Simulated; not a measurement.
All-electron atom: S3+ in [Ne] 3s2 3p1.

Calculated with a radial shooting solver on a logarithmic mesh with Libxc functionals: Dirac Kohn-Sham, PBE, spin-unpolarised, spherical densities, finite nucleus; open shells fill j = l - 1/2 first; Fermi nuclear charge, rms radius 3.2611 fm.

Energy parts (eV):
part                      energy
total                 -10790.603
kinetic                10840.907
electron-nucleus      -25213.500
Hartree                 4244.829
exchange-correlation    -662.838

Orbitals (lengths in bohr, moments of r in powers of bohr):
orbital  occ.  eigenvalue (eV)    <r^2>
1s1/2       2        -2448.871  0.01263
2s1/2       2        -253.3335   0.2716
2p1/2       2        -199.1292   0.2411
2p3/2       4        -197.8581   0.2434
3s1/2       2         -52.2263    2.642
3p1/2       1         -40.3492    3.189
3p3/2       0         -40.2159    3.207
3d3/2       0         -24.0393    4.744
3d5/2       0         -24.0320    4.748
4s1/2       0         -19.1324    13.55

The highest occupied level is 3p1/2 at -40.349 eV. For comparison, the ionisation energy in NIST's Atomic Spectra Database is 47.22 eV (semi-empirical). In exact Kohn-Sham theory the highest level is minus the ionisation energy, but local and semilocal functionals leave it too shallow, through self-interaction and a potential that decays too fast; potentials with the right tail come closer. The electron density at the nucleus is 2954 e/bohr^3. Summed over all electrons, <r^2> = 10.50 bohr^2, which gives a Langevin (diamagnetic) susceptibility term of -8.31 x 10^-6 cm^3/mol.

Beside tabulated values, note that spin-unpolarised runs miss the spin-polarisation part of the exchange energy of open shells.

The calculation behind this took 0.08 s of wall time on one thread (processor not recorded).
